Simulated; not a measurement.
All-electron atom: the vanadium ion V2+ in [Ne] 3s1 3p6 3d3 4f1 (not the ground configuration). Method: non-relativistic Kohn-Sham, PBEsol, spin-unpolarised, spherical densities, point nucleus; computed with a radial shooting solver on a logarithmic mesh with Libxc functionals.

Normalised radial functions P(r) = r R(r), r in bohr:

r	3s	4s
0.004486	0.0979	0.0373
0.005984	0.1260	0.0480
0.007981	0.1602	0.0610
0.01056	0.1991	0.0758
0.01408	0.2434	0.0927
0.01878	0.2879	0.1096
0.02505	0.3250	0.1237
0.03342	0.3416	0.1299
0.04457	0.3195	0.1213
0.05944	0.2374	0.0897
0.07928	0.0789	0.0290
0.1057	-0.1512	-0.0590
0.141	-0.4069	-0.1560
0.1881	-0.5885	-0.2225
0.2489	-0.5679	-0.2082
0.332	-0.2547	-0.0781
0.4428	0.3033	0.1414
0.5905	0.8712	0.3360
0.7876	1.1488	0.3502
1.051	1.0086	0.1053
1.401	0.6171	-0.3011
1.869	0.2553	-0.6365
2.492	0.0662	-0.7034
3.324	0.0095	-0.5065
4.399	0.0007	-0.2489
5.867	0.0000	-0.0722
7.825	0.0000	-0.0106
10.44	0.0000	-0.0006
13.92	0.0000	0.0000
18.56	0.0000	0.0000

3s: eigenvalue -98.673 eV, 2 radial nodes at r = 0.0883, 0.382 bohr, <r> = 0.942 bohr, 90 % of the charge inside 1.40 bohr. 4s (empty): eigenvalue -22.819 eV, 3 radial nodes at r = 0.0879, 0.371, 1.14 bohr, <r> = 2.58 bohr, 90 % of the charge inside 3.78 bohr.

Time and hardware: the calculation behind this took 0.08 s on one thread of Intel Xeon Platinum 8375C. The host was shared with other jobs, which can slow a run.
